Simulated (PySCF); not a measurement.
H₄Cl₂InNO, singlet, geometry from GFN2-xTB (such geometries of metal compounds can be far from the true shape) (core potentials on In); DF-CAMB3LYP/def2-SV(P) (PySCF).

The PySCF input:
```python
from pyscf import gto, scf, dft

mol = gto.M(
    atom='''
In   -0.10316422    0.13757249   -0.00013167
Cl    2.02785309    0.98324948    0.02671855
Cl   -0.92335070   -1.24594592    1.63333437
O    -1.43317421    1.15803589   -1.03125128
H    -1.76246485    1.94949254   -0.61089247
N    -0.03585314   -1.30065192   -1.84516161
H    -0.73564574   -0.81623424   -2.40257815
H    -0.34821478   -2.25265681   -1.67718261
H     0.84119719   -1.31553740   -2.35765281
''',
    basis='def2-sv(p)',
    ecp={'In': 'def2-sv(p)'},
    verbose=4,
    max_memory=1800,
)

mf = dft.RKS(mol)
mf.xc = 'camb3lyp'
mf = mf.density_fit(auxbasis='def2-universal-jkfit')
mf.kernel()
```

Task: What does PySCF print? Leave out banner, timings and long lists.

Result: 
```
PySCF version 2.14.0

[INPUT] verbose = 4
[INPUT] num. atoms = 9
[INPUT] num. electrons = 74
[INPUT] charge = 0
[INPUT] spin (= nelec alpha-beta = 2S) = 0
[INPUT] symmetry False subgroup None
[INPUT] Mole.unit = angstrom
[INPUT] Symbol           X                Y                Z      unit          X                Y                Z       unit  Magmom
[INPUT]  1 In    -0.103164220000   0.137572490000  -0.000131670000 AA   -0.194952121654   0.259974328374  -0.000248820239 Bohr   0.0
[INPUT]  2 Cl     2.027853090000   0.983249480000   0.026718550000 AA    3.832086960953   1.858072229321   0.050490741945 Bohr   0.0
[INPUT]  3 Cl    -0.923350700000  -1.245945920000   1.633334370000 AA   -1.744879939925  -2.354496554819   3.086554629139 Bohr   0.0
[INPUT]  4 O     -1.433174210000   1.158035890000  -1.031251280000 AA   -2.708306745690   2.188370674517  -1.948782484807 Bohr   0.0
[INPUT]  5 H     -1.762464850000   1.949492540000  -0.610892470000 AA   -3.330575870673   3.684006982483  -1.154419459859 Bohr   0.0
[INPUT]  6 N     -0.035853140000  -1.300651920000  -1.845161610000 AA   -0.067752615306  -2.457875912190  -3.486850098462 Bohr   0.0
[INPUT]  7 H     -0.735645740000  -0.816234240000  -2.402578150000 AA   -1.390168973303  -1.542459167093  -4.540214696364 Bohr   0.0
[INPUT]  8 H     -0.348214780000  -2.252656810000  -1.677182610000 AA   -0.658030566726  -4.256904423536  -3.169415793783 Bohr   0.0
[INPUT]  9 H      0.841197190000  -1.315537400000  -2.357652810000 AA    1.589632305854  -2.486005392622  -4.455318107711 Bohr   0.0

nuclear repulsion = 421.973022965682
number of shells = 46
number of NR pGTOs = 197
number of NR cGTOs = 98
basis = def2-sv(p)
ecp = {'In': 'def2-sv(p)'}

******** <class 'pyscf.df.df_jk.DFRKS'> ********
method = DFRKS
initial guess = minao
damping factor = 0
level_shift factor = 0
DIIS = <class 'pyscf.scf.diis.CDIIS'>
diis_start_cycle = 1
diis_space = 8
diis_damp = 0
SCF conv_tol = 1e-09
SCF conv_tol_grad = None
SCF max_cycles = 50
direct_scf = False
XC library pyscf.dft.libxc version 7.1.2
    S. Lehtola, C. Steigemann, M. J. T. Oliveira, and M. A. L. Marques,  SoftwareX 7, 1–5 (2018)
XC functionals = camb3lyp
    T. Yanai, D. P. Tew, and N. C. Handy,  Chem. Phys. Lett. 393, 51 (2004)
radial grids:
    Treutler-Ahlrichs [JCP 102, 346 (1995); DOI:10.1063/1.469408] (M4) radial grids

becke partition: Becke, JCP 88, 2547 (1988); DOI:10.1063/1.454033
pruning grids: <function nwchem_prune>
grids dens level: 3
symmetrized grids: False
atomic radii adjust function: <function treutler_atomic_radii_adjust>
small_rho_cutoff = 0
Set gradient conv threshold to 3.16228e-05
Initial guess from minao.
tot grids = 126856
******** <class 'pyscf.df.df.DF'> ********
auxbasis = def2-universal-jkfit
Create RSH-DF object <pyscf.df.df.DF object> for omega=0.33
******** <class 'pyscf.df.df.DF'> ********
auxbasis = auxmol.basis = def2-universal-jkfit
init E= -1221.33106612631
  HOMO = -0.700589925623611  LUMO = -0.557264435942287  gap/eV = 3.90009
cycle= 1 E= -1241.7278846069  delta_E= -20.4  |g|= 1.94  |ddm|= 12.3
  HOMO = -0.0446444972580939  LUMO = 0.0366328755470857  gap/eV = 2.21167
cycle= 2 E= -1241.91030244922  delta_E= -0.182  |g|= 1.88  |ddm|= 4.91
  HOMO = -0.322647838580588  LUMO = 0.0117739431583044  gap/eV = 9.10008
cycle= 3 E= -1242.57782253911  delta_E= -0.668  |g|= 0.312  |ddm|= 2.05
  HOMO = -0.312364963055732  LUMO = 0.00233303760494483  gap/eV = 8.56337
cycle= 4 E= -1242.59082923207  delta_E= -0.013  |g|= 0.183  |ddm|= 0.379
  HOMO = -0.344344077583229  LUMO = 0.00321605591642996  gap/eV = 9.45759
cycle= 5 E= -1242.59714036445  delta_E= -0.00631  |g|= 0.019  |ddm|= 0.159
  HOMO = -0.342904199726612  LUMO = 0.00494150462504436  gap/eV = 9.46536
cycle= 6 E= -1242.59722821682  delta_E= -8.79e-05  |g|= 0.00379  |ddm|= 0.0273
  HOMO = -0.342889585678307  LUMO = 0.00508958347961723  gap/eV = 9.46900
cycle= 7 E= -1242.59723423301  delta_E= -6.02e-06  |g|= 0.000946  |ddm|= 0.0084
  HOMO = -0.342960631985751  LUMO = 0.00504759374373642  gap/eV = 9.46979
cycle= 8 E= -1242.59723452395  delta_E= -2.91e-07  |g|= 0.000416  |ddm|= 0.00168
  HOMO = -0.342986767107782  LUMO = 0.00503389802314489  gap/eV = 9.47012
cycle= 9 E= -1242.59723457227  delta_E= -4.83e-08  |g|= 0.000117  |ddm|= 0.000581
  HOMO = -0.342995433425073  LUMO = 0.0050330622409718  gap/eV = 9.47034
cycle= 10 E= -1242.59723457757  delta_E= -5.3e-09  |g|= 1.69e-05  |ddm|= 0.000224
  HOMO = -0.342996261855054  LUMO = 0.0050339278915809  gap/eV = 9.47038
cycle= 11 E= -1242.59723457778  delta_E= -2.06e-10  |g|= 6.59e-06  |ddm|= 5.08e-05
  HOMO = -0.342997983511144  LUMO = 0.00503374229053459  gap/eV = 9.47043
Extra cycle  E= -1242.59723457779  delta_E= -1.46e-11  |g|= 4.91e-06  |ddm|= 1.45e-05
converged SCF energy = -1242.59723457779
```
